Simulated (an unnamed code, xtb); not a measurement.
One start relaxed at several levels (xtb for GFN2-xTB, else the unnamed code in def2-TZVP; the unnamed code runs unrestricted): GaO4, start arrangement: planar ring, atoms in the order Ga-O-O-O-O.

```xyz
5

Ga    -0.0687     0.9571    -0.8785
O     -1.1961     0.5089     0.0526
O     -0.6706    -0.6426     0.9110
O      0.7817    -0.9060     0.5104
O      1.1537     0.0826    -0.5955
```
Charge 0, spin multiplicity 2.

Bonds are judged by distance (1.2 times the sum of covalent radii, 1.32 for bridging hydrogen, 1.5 where pieces are held stiffly; atoms across a flat four-ring of two O, N, S or halogen bridges, and doubly bridged s-block atoms, are not joined).

The multiplicity alone is fixed; the levels may sit in different spatial states.

| level | first stationary point | lowering from it (kcal/mol) | final structure | point group | Ga–O bonds (Å) | O–O bonds (Å) | lowest mode (cm⁻¹) | rough cost (core-s, shared machine) |
|---|---|---|---|---|---|---|---|---|
| GFN2-xTB | minimum | 0.0 | network as at the start; planar, 5 bonds (1 Ga with 2 neighbours, 4 O with 2 neighbours) O1O[O][Ga][O]1 | C2v | 2.159 | 1.300 to 1.445 | 154 | - |
| PBE-D3(BJ) | minimum | 0.0 | … | C2v | … | … | … | 200 |

**Question.** Estimate the withheld PBE-D3(BJ) entries.

**Answer.** 
- PBE-D3(BJ), final structure: a bent chain O–O–Ga–O–O by the distance rule only; the planar ring shape is kept, with the middle O–O contact stretched somewhat past the bond limit
- PBE-D3(BJ), Ga–O bonds (Å): 2.111
- PBE-D3(BJ), O–O bonds (Å): 1.282
- PBE-D3(BJ), lowest mode (cm⁻¹): 113

The multiplicity was held at 2; other spin states were not compared, and one may lie lower.
GFN2-xTB: This xTB method has no spin polarisation; the multiplicity only sets the occupations.
PBE-D3(BJ): Another start of this set ends 8.58 kcal/mol lower at this level ([O][Ga]1[O]O[O]1; C2v).
PBE-D3(BJ): At the end point <S²> = 0.75.
